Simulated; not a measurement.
Program: an electronic-structure code. Geometries: PBE0-D4/def2-TZVP. ΔE: electronic, gas phase. CCSD(T)/CBS is the MP2 limit (def2-TZVPP, def2-QZVPP) plus CCSD(T) − MP2 in def2-TZVPP, frozen cores. This one scheme is used for every species. Functionals use def2-TZVPP. Each species was taken in one conformer, which may not be the lowest.

`FCOB[SiH3]` + H–F → `FBOCF` + SiH₄  (cleavage of the B–Si bond)

```csv
species,PBE-D4 energy (Eh)
`FCOB[SiH3]`,-530.82158
H–F,-100.39347
`FBOCF`,-339.55449
SiH₄,-291.72329
```

(1) Work out ΔE.

(2) What do rigid-rotor, harmonic-oscillator terms from PBE0-D4/def2-TZVP frequencies (298.15 K, 1 bar) make of the CCSD(T)/CBS value? (An estimate is asked.)

Largest T1 diagnostic among the species: 0.014.

## Answers

(1) ΔE = (-339.55449) + (-291.72329) − (-530.82158) − (-100.39347) = -0.06273 Eh = -164.7 kJ/mol. CCSD(T)/CBS gives -172.0 kJ/mol.

(2) The program gave: ΔZPE = +0.3 kJ/mol, ΔH = -174.4 kJ/mol, ΔS = -10 J/(mol·K), ΔG = -171.4 kJ/mol. Modes under 50 cm⁻¹ make the entropy rough.

In def2-TZVPP, CCSD(T) changes the Hartree–Fock value by +32.6 kJ/mol (the triples alone add +3.8 kJ/mol) and MP2 changes it by +29.3 kJ/mol. From BLYP to BHLYP (50 % exact exchange), in def2-TZVPP and without D4, ΔE moves by −9.0 kJ/mol.

Wall times of runs on species here (2 to 11 atoms): PBE0-D4/def2-TZVPP single point (4 runs), 0.15 to 4.8 s each; PBE0-D4/def2-TZVP vibrational analysis (4 runs), 1.2 s to 2.9 min each. They ran on 2 to 4 threads of Arm Neoverse N1 or virtual AMD Turin (where recorded). Some hosts were shared, so the times are rough. The program was a development build.
